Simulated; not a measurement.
Q: All-electron atom: the nobelium ion No+ in [Rn] 5f13.5 7s1.5 (fractional occupations, a model configuration). Method: Dirac Kohn-Sham, PBE, spin-unpolarised, spherical densities, finite nucleus; open shells are shared between the two j in proportion to 2j + 1; Fermi nuclear charge, rms radius 5.9 fm (estimated from 0.836 A^(1/3) + 0.57 fm); computed with a radial shooting solver on a logarithmic mesh with Libxc functionals. Some entries of the table are withheld. Estimate them.

| orbital | occ. | eigenvalue (hartree) | <r> (bohr) |
|---|---|---|---|
| 1s1/2 | 2 | -5493.208 | 0.01162 |
| 2s1/2 | 2 | (1) | 0.04784 |
| 2p1/2 | 2 | -1036.318 | 0.03804 |
| 2p3/2 | 4 | -797.9621 | 0.04974 |
| 3s1/2 | 2 | -278.5131 | 0.1253 |
| 3p1/2 | 2 | -263.1709 | 0.1169 |
| 3p3/2 | 4 | -206.7896 | 0.1377 |
| 3d3/2 | 4 | -182.6796 | 0.1180 |
| 3d5/2 | 6 | -172.0210 | 0.1240 |
| 4s1/2 | 2 | -75.17537 | 0.2700 |
| 4p1/2 | 2 | -67.95089 | (2) |
| 4p3/2 | 4 | -52.51007 | (3) |
| 4d3/2 | 4 | -41.13385 | 0.2991 |
| 4d5/2 | 6 | -38.42549 | 0.3103 |
| 4f5/2 | 6 | -23.43474 | 0.2921 |
| 4f7/2 | 8 | -22.67348 | 0.2974 |
| 5s1/2 | 2 | -17.62871 | (4) |
| 5p1/2 | 2 | -14.59750 | 0.5611 |
| 5p3/2 | 4 | -10.53190 | 0.6436 |
| 5d3/2 | 4 | (5) | 0.7002 |
| 5d5/2 | 6 | (6) | 0.7282 |
| 6s1/2 | 2 | -2.68419 | 1.204 |
| 6p1/2 | 2 | -1.77070 | 1.337 |
| 6p3/2 | 4 | -1.14824 | 1.625 |
| 5f5/2 | 5.78571 | (7) | 1.017 |
| 5f7/2 | 7.71429 | (8) | 1.056 |
| 7s1/2 | 1.5 | -0.38771 | 3.319 |

A: 
(1) 2s1/2 eigenvalue (hartree): -1068.878
(2) 4p1/2 <r> (bohr): 0.2666
(3) 4p3/2 <r> (bohr): 0.3060
(4) 5s1/2 <r> (bohr): 0.5463
(5) 5d3/2 eigenvalue (hartree): -6.10061
(6) 5d5/2 eigenvalue (hartree): -5.50355
(7) 5f5/2 eigenvalue (hartree): -0.62498
(8) 5f7/2 eigenvalue (hartree): -0.53705

Time and hardware: the run behind this took 0.23 s of wall time on one thread (processor not recorded).
